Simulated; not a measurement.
A nucleus of charge 105.5 with 104 electrons, 104 electrons, occupied as [Rn] 5f14 6d3 7s1.

All-electron calculation, Dirac Kohn-Sham, PBE, spin-unpolarised, spherical densities, finite nucleus; open shells fill j = l - 1/2 first; Fermi nuclear charge, rms radius 5.97 fm (estimated from 0.836 A^(1/3) + 0.57 fm). Program: a radial shooting solver on a logarithmic mesh with Libxc functionals.

Energy parts (eV):
| part | energy |
|---|---|
| total | -1094694.49 |
| kinetic | 1470237.95 |
| electron-nucleus | -2945207.00 |
| Hartree | 397218.33 |
| exchange-correlation | -16943.77 |

Orbitals (lengths in bohr, moments of r in powers of bohr; r(max) is where P^2 peaks; r(90%) holds 90 % of the orbital's charge):
orbital,occ.,eigenvalue (eV),r(max),<r>,r(90%),<r^2>
1s1/2,2,-163095.6,0.006150,0.01097,0.0207,0.0001732
2s1/2,2,-32211.74,0.03878,0.04509,0.0723,0.002487
2p1/2,2,-31286.06,0.02625,0.03557,0.0616,0.001643
2p3/2,4,-23517.48,0.03713,0.04783,0.0779,0.002794
3s1/2,2,-8483.402,0.1107,0.1185,0.176,0.01626
3p1/2,2,-8041.413,0.1013,0.1102,0.168,0.01433
3p3/2,4,-6189.064,0.1225,0.1320,0.198,0.02032
3d3/2,4,-5496.152,0.09312,0.1129,0.176,0.01498
3d5/2,6,-5156.833,0.09848,0.1191,0.184,0.01652
4s1/2,2,-2340.686,0.2451,0.2549,0.365,0.07356
4p1/2,2,-2129.609,0.2397,0.2510,0.364,0.07194
4p3/2,4,-1614.876,0.2791,0.2917,0.421,0.09671
4d3/2,4,-1284.197,0.2653,0.2841,0.420,0.09295
4d5/2,6,-1196.114,0.2759,0.2953,0.435,0.1002
4f5/2,6,-760.7045,0.2279,0.2759,0.422,0.08816
4f7/2,8,-735.4899,0.2323,0.2812,0.429,0.09144
5s1/2,2,-572.4419,0.4933,0.5114,0.720,0.2928
5p1/2,2,-481.8178,0.5004,0.5232,0.743,0.3078
5p3/2,4,-342.1511,0.5770,0.6068,0.861,0.4135
5d3/2,4,-209.8691,0.6036,0.6533,0.946,0.4845
5d5/2,6,-189.5433,0.6266,0.6805,0.985,0.5256
6s1/2,2,-98.0975,1.013,1.099,1.56,1.349
6p1/2,2,-69.0399,1.082,1.202,1.72,1.622
6p3/2,4,-45.2371,1.294,1.464,2.11,2.412
5f5/2,6,-39.7140,0.7066,0.8702,1.35,0.9011
5f7/2,8,-36.2022,0.7214,0.8955,1.39,0.9569
7s1/2,1,-16.7905,2.488,2.819,4.06,8.890
6d3/2,3,-15.1932,1.691,2.127,3.25,5.260
6d5/2,0,-13.7282,1.802,2.275,3.49,6.024

The highest occupied level is 6d3/2 at -15.193 eV. The density falls to 0.001 e/bohr^3 at r = 4.23 bohr. The electron density at the nucleus is 1.962e+07 e/bohr^3. Summed over all electrons, <r^2> = 64.51 bohr^2, which gives a Langevin (diamagnetic) susceptibility term of -51.1 x 10^-6 cm^3/mol.

Timing: the calculation behind this took 0.28 s of wall time on one thread (processor not recorded).
